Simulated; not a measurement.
Db3+, configuration [Rn] 5f14 6d1 7s1 (not the ground configuration).

Calculated with a radial shooting solver on a logarithmic mesh with Libxc functionals: scalar-relativistic Kohn-Sham, PBE, spin-polarised, spherical densities, finite nucleus; open shells are filled with parallel spins first (spin-orbit coupling, left out, can overturn this in heavy ions); Fermi nuclear charge, rms radius 5.96 fm (estimated from 0.836 A^(1/3) + 0.57 fm).

Energy parts (hartree):
| part | energy |
|---|---|
| total | -39446.5191 |
| kinetic | 49648.4130 |
| electron-nucleus | -102732.6912 |
| Hartree | 14240.2190 |
| exchange-correlation | -602.4598 |

Orbitals (lengths in bohr, moments of r in powers of bohr; r(max) is where P^2 peaks):
| orbital | occ. | eigenvalue (hartree) | r(max) | <r> | <r^2> | <1/r> |
|---|---|---|---|---|---|---|
| 1s up | 1 | -5940.824 | 0.006214 | 0.01105 | 0.0001756 | 159.7 |
| 1s down | 1 | -5940.824 | 0.006214 | 0.01105 | 0.0001756 | 159.7 |
| 2s up | 1 | -1173.354 | 0.03880 | 0.04635 | 0.002575 | 37.73 |
| 2s down | 1 | -1173.352 | 0.03880 | 0.04635 | 0.002575 | 37.73 |
| 2p up | 3 | -919.9181 | 0.03476 | 0.04520 | 0.002515 | 28.72 |
| 2p down | 3 | -919.9170 | 0.03476 | 0.04520 | 0.002515 | 28.72 |
| 3s up | 1 | -309.1989 | 0.1112 | 0.1202 | 0.01660 | 13.66 |
| 3s down | 1 | -309.1985 | 0.1112 | 0.1202 | 0.01660 | 13.66 |
| 3p up | 3 | -240.8317 | 0.1176 | 0.1279 | 0.01901 | 11.20 |
| 3p down | 3 | -240.8313 | 0.1176 | 0.1279 | 0.01901 | 11.20 |
| 3d up | 5 | -193.4045 | 0.09689 | 0.1173 | 0.01607 | 10.19 |
| 3d down | 5 | -193.4037 | 0.09689 | 0.1173 | 0.01607 | 10.19 |
| 4s up | 1 | -85.56078 | 0.2463 | 0.2572 | 0.07467 | 5.990 |
| 4s down | 1 | -85.55972 | 0.2463 | 0.2572 | 0.07467 | 5.990 |
| 4p up | 3 | -63.36496 | 0.2703 | 0.2835 | 0.09123 | 5.039 |
| 4p down | 3 | -63.36389 | 0.2703 | 0.2835 | 0.09123 | 5.039 |
| 4d up | 5 | -45.28761 | 0.2727 | 0.2927 | 0.09841 | 4.531 |
| 4d down | 5 | -45.28636 | 0.2727 | 0.2927 | 0.09840 | 4.531 |
| 4f up | 7 | -27.61072 | 0.2316 | 0.2805 | 0.09104 | 4.187 |
| 4f down | 7 | -27.60960 | 0.2316 | 0.2805 | 0.09104 | 4.187 |
| 5s up | 1 | -21.31565 | 0.4962 | 0.5155 | 0.2971 | 2.803 |
| 5s down | 1 | -21.31350 | 0.4962 | 0.5155 | 0.2971 | 2.803 |
| 5p up | 3 | -14.08766 | 0.5605 | 0.5895 | 0.3899 | 2.345 |
| 5p down | 3 | -14.08576 | 0.5605 | 0.5895 | 0.3899 | 2.345 |
| 5d up | 5 | -7.73846 | 0.6209 | 0.6747 | 0.5165 | 1.982 |
| 5d down | 5 | -7.73621 | 0.6209 | 0.6746 | 0.5162 | 1.982 |
| 6s up | 1 | -4.15953 | 1.022 | 1.109 | 1.371 | 1.209 |
| 6s down | 1 | -4.14639 | 1.021 | 1.105 | 1.363 | 1.212 |
| 6p up | 3 | -2.42486 | 1.246 | 1.395 | 2.183 | 0.9286 |
| 6p down | 3 | -2.39638 | 1.242 | 1.386 | 2.152 | 0.9357 |
| 5f up | 7 | -1.94134 | 0.7218 | 0.8955 | 0.9545 | 1.467 |
| 5f down | 7 | -1.93375 | 0.7213 | 0.8912 | 0.9434 | 1.472 |
| 7s up | 1 | -1.10705 | 2.380 | 2.599 | 7.495 | 0.4870 |
| 6d up | 1 | -1.07792 | 1.713 | 2.033 | 4.702 | 0.6190 |
| 7s down | 0 | -1.04446 | 2.379 | 2.590 | 7.443 | 0.4881 |
| 6d down | 0 | -1.02482 | 1.690 | 2.011 | 4.602 | 0.6274 |

The highest occupied level is 6d up at -29.332 eV. The electron density at the nucleus is 2.137e+07 e/bohr^3 (large components only). Spin moment in Bohr magnetons: 2.

Run time: the calculation behind this took 0.39 s (wall time) on one thread (processor not recorded).
